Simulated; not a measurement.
Reactions of CH7GaO2SSi (`C[O][Ga]([SH])[O][SiH3]`).

Gas-phase electronic energies from the program, PBE0-D4/def2-TZVP geometries. CCSD(T)/CBS adds triple-zeta CCSD(T) − MP2 to the extrapolated MP2 energy (def2 sets, frozen cores). This one scheme is used for every species, atoms too. Double bonds are as drawn, so ΔE can hold a change between cis and trans. DFT in def2-TZVPP. No spin–orbit coupling; open shells (•) take unrestricted orbitals. Spin–orbit coupling would lower the free atoms: a little for C, O, S, Si; clearly for Ga. For Br, Ga outer-core shells are correlated without core-valence functions, so the limit isn't a true one: a few kJ/mol of doubt a bond, and 10 to 20 or more in all where bonds break to atoms. Scalar relativity is left out up to krypton. One conformer a species, not always the lowest.

```
                                                                                       reaction  MP2/CBS(def2) (kcal/mol)  ωB97X-V (kcal/mol)  ωB97M-V (kcal/mol)  CCSD(T)/CBS(def2) (kcal/mol)
                 `C[O][Ga]([SH])[O][SiH3]` + `O/C=C\F` → `CO/C=C/F` + `[OH][Ga]([SH])[O][SiH3]`                      -2.1                -1.5                -1.8                          -1.5
                       `C[O][Ga]([SH])[O][SiH3]` + `CSCO` → `COCSC` + `[OH][Ga]([SH])[O][SiH3]`                      -5.4                -4.6                -4.7                          -4.8
                                  `C[O][Ga]([SH])[O][SiH3]` + H₂ → `[SiH3][O][GaH][SH]` + CH₃OH                       8.6                 6.3                 5.6                           7.1
                                  `C[O][Ga]([SH])[O][SiH3]` → C• + Ga• + 7 H• + 2 O• + S• + Si•                    1094.4              1076.2              1070.8                        1075.6
                            `C[O][Ga]([SH])[O][SiH3]` + H₂O → `[OH][Ga]([SH])[O][SiH3]` + CH₃OH                      -0.2                -1.1                -1.1                          -0.3
`C[O][Ga]([SH])[O][SiH3]` + `CO[SiH](F)[SiH3]` → `F[SiH]([SiH3])O[SiH3]` + `C[O][Ga]([SH])[O]C`                       0.9                 1.3                 1.3                           0.9
                                       `C[O][Ga]([SH])[O][SiH3]` → `[SiH3][O][GaH][SH]` + `C=O`                      39.2                37.1                35.6                          37.0
                              `C[O][Ga]([SH])[O][SiH3]` + HBr → `C[O][Ga]([Br])[O][SiH3]` + H₂S                      -8.7                -8.8                -8.6                          -8.5
                          `C[O][Ga]([SH])[O][SiH3]` + `CCS` → `[SiH3]CS` + `C[O][Ga]([SH])[O]C`                      42.1                39.4                39.8                          40.7
                           `C[O][Ga]([SH])[O][SiH3]` + CH₃OH → `C[O][Ga]([SH])[O]C` + `O[SiH3]`                       4.2                 4.5                 4.5                           4.6
```

Largest T1 diagnostic: 0.015, for `C=O`.

Wall-clock times of runs on species here (2 to 13 atoms): PBE0-D4/def2-TZVPP single point (20 runs), 0.05 to 6 s each on 2 to 4 threads, plus one NVIDIA H100 GPU for 3 of the runs; B97M-V/def2-TZVPP single point (17 runs), 0.15 to 12 s each on 2 to 4 threads, plus one NVIDIA H100 GPU for one of the runs; CCSD(T)/def2-TZVPP single point (20 runs), 0.1 s to 4.7 min each on 2 to 4 threads, plus one NVIDIA H100 GPU for 4 of the runs; PBE0-D4/def2-TZVP vibrational analysis (16 runs), 0.15 s to 3.5 min each on 2 to 4 threads, plus one NVIDIA H100 GPU for one of the runs. They ran on various AMD EPYC, Arm Neoverse and Intel Xeon processors (where recorded). Some hosts and some GPUs were shared, so the times are rough. The program was a development build.
